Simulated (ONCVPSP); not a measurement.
astatine, ONCV: configuration errors across variants

- Element: At (Z = 85)
- Generator: ONCVPSP 4.0.1
- Type: optimised norm-conserving Vanderbilt (ONCV)
- Functional: LDA (Perdew-Wang 92)
- Relativity: scalar-relativistic
- Frozen core: [Kr] 4d10 4f14
- Valence charge: 25
- Reference configuration: 5s2 5p6 5d10 6s2 6p5
- Partial waves: 5s+6s: rc 1.20 bohr, ncon 4, nbas 7, qcut 10.7 1/bohr, 2 projectors; 5p+6p: rc 1.35 bohr, ncon 4, nbas 7, qcut 10.5 1/bohr, 2 projectors; 5d: rc 1.65 bohr, ncon 3, nbas 8, qcut 7.5 1/bohr, 3 projectors, debl 2.7 Ha
- Local potential: polynomial inside 0.90 bohr (lpopt 3, dvloc0 3 Ha)
- Core correction: Teter function fitted to the true core (icmod 2), fcfact 0.15

All-electron excitation energies from the reference (eV): (1) 5s2 5p6 5d10 6s2 6p4 10.687; (2) 5s2 5p6 5d10 6s2 6p3 29.644; (3) 5s2 5p6 5d10 6s2 6p2 57.595; (4) 5s2 5p6 5d9 6s2 6p6 34.709.

2 further variants failed, have other tests or another functional or relativity, and are left out.

Errors AE − PS in meV (a dash: test not solved or not reliable):

```tsv
change	(1)	(2)	(3)	(4)	bound ghosts	GHOST(+) flags above zero
base	-4.7	-14	-29	+16	none	s
s: nbas 8	-4.7	-14	-29	+16	none	s
core correction Teter function, fcfact 1.75, rcfact 1.45	-4.7	-14	-29	+16	none	s
local potential polynomial inside 0.90 bohr (lpopt 5, dvloc0 0 Ha)	-4.7	-14	-29	+16	none	s, p, d
s: qcut 9.2; p: qcut 9; d: qcut 6.5	-4.7	-14	-30	+54	none	s
core correction Teter function fitted to the true core (icmod 2), fcfact 0.58	-4.7	-14	-29	+17	none	s
d: rc 1.44	-4.7	-14	-29	-10	none	s
```

Q: Give the same row for: d: rc 1.2, qcut 10.3.

A: -4.7, -14, -28, -17; bound ghosts: none; GHOST(+) flags above zero: s.

Run times: 8 timed runs behind this took 4.2 to 4.5 s of wall time each (median 4.3 s), on one thread (processor not recorded).
